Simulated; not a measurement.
Results of a calculation; reference values are marked as such.
All-electron atom: Bk LIII in [Kr] 4d9. Level of theory: scalar-relativistic Kohn-Sham, r2SCAN, spin-polarised, spherical densities, finite nucleus; open shells are filled with parallel spins first (spin-orbit coupling, left out, can overturn this in heavy ions); meta-GGA in the generalised Kohn-Sham scheme; Fermi nuclear charge, rms radius 5.82 fm (estimated from 0.836 A^(1/3) + 0.57 fm) (a radial shooting solver on a logarithmic mesh with Libxc functionals).

Normalised radial functions P(r) = r R(r), r in bohr:

r         4p down  4d down
0.00134    0.0240   0.0002
0.001511   0.0290   0.0003
0.001703   0.0349   0.0004
0.001921   0.0421   0.0005
0.002165   0.0508   0.0007
0.002442   0.0612   0.0009
0.002753   0.0736   0.0013
0.003104   0.0884   0.0017
0.003472   0.1048   0.0023
0.003914   0.1255   0.0032
0.004413   0.1500   0.0043
0.004976   0.1788   0.0059
0.00561    0.2125   0.0081
0.006326   0.2517   0.0110
0.007132   0.2968   0.0149
0.008042   0.3483   0.0203
0.009067   0.4065   0.0274
0.01022    0.4711   0.0370
0.01153    0.5417   0.0498
0.01289    0.6120   0.0654
0.01454    0.6902   0.0871
0.01639    0.7685   0.1154
0.01848    0.8426   0.1518
0.02083    0.9070   0.1983
0.02349    0.9544   0.2566
0.02649    0.9763   0.3288
0.02986    0.9631   0.4164
0.03367    0.9047   0.5203
0.03796    0.7918   0.6403
0.04246    0.6315   0.7649
0.04788    0.3988   0.9073
0.05398    0.1077   1.0511
0.06086   -0.2276   1.1841
0.06862   -0.5818   1.2898
0.07737   -0.9180   1.3482
0.08724   -1.1896   1.3365
0.09836   -1.3459   1.2324
0.1109    -1.3403   1.0184
0.125     -1.1414   0.6871
0.141     -0.7444   0.2468
0.1577    -0.2215  -0.2383
0.1778     0.4401  -0.7936
0.2005     1.1129  -1.3239
0.226      1.6884  -1.7594
0.2548     2.0703  -2.0377
0.2873     2.2013  -2.1194
0.324      2.0804  -2.0023
0.3653     1.7622  -1.7227
0.4118     1.3382  -1.3463
0.4643     0.9068  -0.9501
0.5194     0.5650  -0.6212
0.5856     0.2995  -0.3506
0.6603     0.1373  -0.1731
0.7444     0.0536  -0.0737
0.8394     0.0175  -0.0265
0.9464     0.0047  -0.0079

4p down: eigenvalue -3561.8 eV, 2 radial nodes at r = 0.0562, 0.164 bohr, <r> = 0.293 bohr, 90 % of the charge inside 0.419 bohr. 4d down: eigenvalue -3156.4 eV, 1 radial node at r = 0.149 bohr, <r> = 0.293 bohr, 90 % of the charge inside 0.427 bohr.

Time and hardware: the calculation behind this took 0.2 s on one thread (processor not recorded).
